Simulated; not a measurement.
Values are calculated unless marked as measured or tabulated.
Species: Pa4+. Configuration: [Rn] 5f1. Level of theory: scalar-relativistic Kohn-Sham, PBE, spin-unpolarised, spherical densities, point nucleus (a radial shooting solver on a logarithmic mesh with Libxc functionals).

Normalised radial functions P(r) = r R(r), r in bohr:

r	5s	5d	6p
0.00276	0.2466	0.0004	0.0108
0.00371	0.2722	0.0008	0.0171
0.004949	0.2850	0.0016	0.0264
0.006653	0.2752	0.0036	0.0407
0.008874	0.2307	0.0075	0.0606
0.01193	0.1361	0.0158	0.0879
0.01604	-0.0131	0.0324	0.1208
0.02139	-0.1952	0.0629	0.1519
0.02876	-0.3672	0.1181	0.1689
0.03836	-0.4276	0.2035	0.1489
0.05158	-0.2755	0.3217	0.0686
0.06879	0.0962	0.4354	-0.0658
0.09249	0.5103	0.4710	-0.2018
0.1244	0.5571	0.3115	-0.2160
0.1659	0.0199	-0.0726	-0.0326
0.223	-0.7183	-0.5295	0.2461
0.2974	-0.7534	-0.6653	0.3087
0.3999	0.2088	-0.2175	-0.0135
0.5333	1.2490	0.5785	-0.4193
0.717	1.4194	1.1681	-0.4061
0.964	0.8175	1.1320	0.1514
1.286	0.2659	0.6927	0.7389
1.729	0.0434	0.2670	0.8934
2.306	0.0034	0.0639	0.6088
3.1	0.0001	0.0077	0.2430
4.135	0.0000	0.0004	0.0553
5.559	0.0000	0.0000	0.0055

5s: eigenvalue -332.79 eV, 4 radial nodes at r = 0.0157, 0.0645, 0.167, 0.380 bohr, <r> = 0.681 bohr, 90 % of the charge inside 0.961 bohr. 5d: eigenvalue -130.77 eV, 2 radial nodes at r = 0.158, 0.435 bohr, <r> = 0.903 bohr, 90 % of the charge inside 1.31 bohr. 6p: eigenvalue -56.666 eV, 4 radial nodes at r = 0.0604, 0.172, 0.396, 0.902 bohr, <r> = 1.77 bohr, 90 % of the charge inside 2.51 bohr.

Timing: the calculation behind this needed 0.21 s of wall time on one thread (processor not recorded).
